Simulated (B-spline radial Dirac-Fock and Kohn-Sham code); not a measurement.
## Cf⁸⁷⁺: scattering cross sections and density moments

System: californium as Cf⁸⁷⁺ in the configuration 1s2 2s2 2p6 3s1.

Model: configuration-average Dirac-Fock orbitals. Program: a B-spline atomic structure program.

- Sum of ⟨r⟩: 0.5353 bohr
- Sum of ⟨r²⟩: 0.04123 bohr²
- Sum of ⟨1/r⟩: 532.45 per bohr
- Langevin diamagnetic susceptibility: -0.0327 × 10⁻⁶ cm³/mol
- Lamb shielding (α²/3)Σ⟨1/r⟩: 9451 ppm

Coherent scattering is the Thomson cross section weighted by f₀², without anomalous dispersion; incoherent scattering is Klein-Nishina weighted by S. The Lamb formula is the non-relativistic shielding expression. Electron correlation is left out. A dash stands where the photon energy is too low for the impulse approximation behind that column.

```tsv
hν (keV)	coherent (b)	incoherent (b)	incoherent per electron (b)
1	80.48	–	–
8.0478	79.57	–	–
17.4793	76.34	–	–
30	69.54	–	–
50	56.65	–	–
100	31.68	2.093	0.190
200	12.35	2.783	0.253
1000	0.8125	2.152	0.196
```

Incoherent scattering overtakes coherent scattering between 200 and 1000 keV.

Values without a named source are computed, but for edge energies of neutral atoms, which are taken from tables.
